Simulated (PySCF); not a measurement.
Dipole moment and polarisability of B(TeMe2)F3

Compound: B(TeMe2)F3, C2H6BF3Te.
Cartesian coordinates in Å at the PBE0-D3(BJ)/def2-SVP level; atoms count from 1:
```xyz
13
C2H6BF3Te angstrom
B      0.7330    0.8414   -1.7140
Te     0.5450    0.7710    0.9050
C      0.9215   -1.3377    0.9356
C     -1.5826    0.5669    0.7589
H      0.4583   -1.7700    0.0399
H      0.5165   -1.7811    1.8533
H      2.0098   -1.4780    0.8968
H     -1.7966   -0.0623   -0.1140
H     -1.9856    0.1292    1.6804
H     -1.9972    1.5716    0.6047
F      2.0539    0.7277   -1.8898
F      0.1614    2.0252   -1.9691
F     -0.0067   -0.2561   -1.9656
```

Level: CAM-B3LYP/def2-SVPD (PySCF), static field, nuclei fixed, core orbitals frozen in the response. The polarisability tensor in these axes (au):

```
x   83.02 -4.05 -2.15
y   -4.05 80.43 -3.38
z   -2.15 -3.38 85.20
```

Task: Diagonalise the tensor; give its mean and Δα, where Δα² is half the sum of the squared differences of the eigenvalues.

Result: Principal values 75.78, 85.92 and 86.96 au; mean 82.88 au = 12.28 Å³ = 13.67 × 10⁻⁴⁰ C²·m²/J; Δα = 10.70 au (13 % of the mean).

Task: What is the dipole moment, and where does it point?

Result: (-1.19, -1.34, 3.57) D, 3.99 D in size, pointing from the negative to the positive side. Measured along this direction, the outermost atoms are F11 and F12 at the negative end and H6 and H9 at the positive end.

Task: Find the Langevin capture rate constant for NO+ (29.998 u) meeting this molecule (227.958 u), k = 2.342 × 10⁻⁹ cm³/s × √(α in Å³ / reduced mass in u).

Result: The reduced mass is 26.51 u, so k = 1.59 × 10⁻⁹ cm³/s. The formula leaves out the permanent dipole, which adds to the capture rate.

Task: Along which axes do the principal values lie, and how far do the nuclei extend along each?

Result: Largest value along (-0.03, -0.45, 0.89), where the nuclei span 5.10 Å; middle along (0.84, -0.49, -0.22), 4.82 Å; least along (0.53, 0.75, 0.39), 2.29 Å. The response follows the extents in order.

Task: Refractivity n − 1 of an ideal gas of it at 273.15 K and 1 atm, from the electronic α?

Result: N = p/kT = 2.6868 × 10¹⁹ cm⁻³, so n − 1 = 2π × N × 12.28 × 10⁻²⁴ cm³ = 2073 × 10⁻⁶ at long wavelengths.

Isolated species at its PBE0-D3(BJ)/def2-SVP geometry, gas phase. Atoms past krypton carry effective core potentials; spin–orbit coupling is left out.

The TDDFT CAM-B3LYP/def2-SVPD run behind this (13 atoms in its input) took 1.8 min (wall time) on one thread of Arm Neoverse V1, with a peak memory of 1.2 GiB. The host was shared with other jobs, which can slow a run.
